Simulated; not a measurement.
`FB1OC1[SiH2]Cl` + `F[Si](S)(Cl)Cl` → `F[Si](Cl)(Cl)S[SiH2]Cl` + `FB1CO1`  (ligand exchange at the Si–C bond)

Program: an electronic-structure code. Geometries: PBE0-D4/def2-TZVP. ΔE: electronic, gas phase. CCSD(T)/CBS is the MP2 limit (def2-TZVPP, def2-QZVPP) plus CCSD(T) − MP2 in def2-TZVPP, frozen cores. This one scheme is used for every species. Functionals use def2-TZVPP. Each species was taken in one conformer, which may not be the lowest.

`FB1OC1[SiH2]Cl`:

Z-matrix (Å, degrees):
```
C
Si 1 1.859
B 1 1.508 2 123.9
O 1 1.554 2 114.5 3 -58.3
H 1 1.090 2 117.2 3 169.7
Cl 2 2.052 1 111.1 3 134.2
H 2 1.482 1 108.4 3 -107.1
H 2 1.480 1 109.4 3 14.7
F 3 1.303 1 155.3 2 85.0
```

`F[Si](S)(Cl)Cl`:

Cartesian coordinates in Å:
```
F -0.770 -1.549 0.211
Si -0.266 -0.055 0.333
S 1.639 0.189 -0.515
Cl -0.115 0.408 2.294
Cl -1.681 1.084 -0.567
H 1.194 -0.078 -1.756
```

`F[Si](Cl)(Cl)S[SiH2]Cl`:

```xyz
9

F    -0.962    1.560   -1.412
Si    0.495    1.193   -0.919
Cl    1.813    1.957   -2.246
Cl    0.724    2.070    0.892
S     0.768   -0.890   -0.870
Si   -0.559   -1.370    0.743
Cl    0.425   -1.428    2.532
H    -1.638   -0.365    0.830
H    -1.064   -2.726    0.449
```

`FB1CO1`:

Z-matrix (Å, degrees):
```
C
B 1 1.500
O 1 1.531 2 51.8
H 1 1.086 2 122.6 3 -93.7
H 1 1.086 2 122.6 3 93.7
F 2 1.306 1 156.9 3 180.0
```

```csv
species,B2PLYP energy (Eh)
`FB1OC1[SiH2]Cl`,-989.33872
`F[Si](S)(Cl)Cl`,-1708.28152
`F[Si](Cl)(Cl)S[SiH2]Cl`,-2458.42875
`FB1CO1`,-239.21462
```

(1) Work out ΔE.

Largest T1 diagnostic among the species: 0.014.

Results:

(1) ΔE = (-2458.42875) + (-239.21462) − (-989.33872) − (-1708.28152) = -0.02313 Eh = -14.5 kcal/mol. CCSD(T)/CBS gives -15.8 kcal/mol.

In def2-TZVPP, CCSD(T) changes the Hartree–Fock value by −0.8 kcal/mol (the triples alone add −0.3 kcal/mol) and MP2 changes it by −2.4 kcal/mol. The D4 term adds −2.5 kcal/mol with B3LYP and −1.4 kcal/mol with PBE0; it sums over pairs of atoms, weighted by their polarisabilities, and B3LYP, whose exchange is more repulsive, gets the larger term.

B3LYP here is the variant with VWN-RPA as its local correlation; programs differ in this.

Wall-clock times of runs on species here (6 to 9 atoms): PBE0-D4/def2-TZVPP single point (4 runs), 1.1 to 9 s each on 2 to 4 threads, plus one NVIDIA H100 GPU for one of the runs; CCSD(T)/def2-TZVPP single point (4 runs), 6.5 s to 3.1 min each on 2 to 4 threads, plus one NVIDIA H100 GPU for 2 of the runs; PBE0-D4/def2-TZVP vibrational analysis, 24 s on 2 threads; PBE0-D4/def2-TZVP relaxation (4 runs), 10 s to 1.9 min each on 2 to 4 threads, plus one NVIDIA H100 GPU for one of the runs. They ran on various AMD EPYC, Arm Neoverse and Intel Xeon processors (where recorded). Some hosts and some GPUs were shared with other jobs. The program was a development build.
